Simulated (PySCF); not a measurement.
# H2IOSi, SMILES `[O-][SiH2]I` (charge -1, multiplicity 1)

All values below come from CAM-B3LYP-D3(BJ)/def2-TZVPD (PySCF).

```json
{
 "HOMO": "-3.85 eV",
 "vertical detachment energy (Delta-SCF)": "4.54 eV",
 "total_energy": "-663.7993 Ha",
 "cost": "around 80 core-seconds (rough)"
}
```

```xyz
5

O     -0.9571     1.4751    -0.0896
Si    -0.3256     0.0727    -0.0105
I      2.3048     0.0633     0.0470
H     -0.5369    -0.7499     1.2194
H     -0.4851    -0.8612    -1.1664
```
Charge -1, spin multiplicity 1.
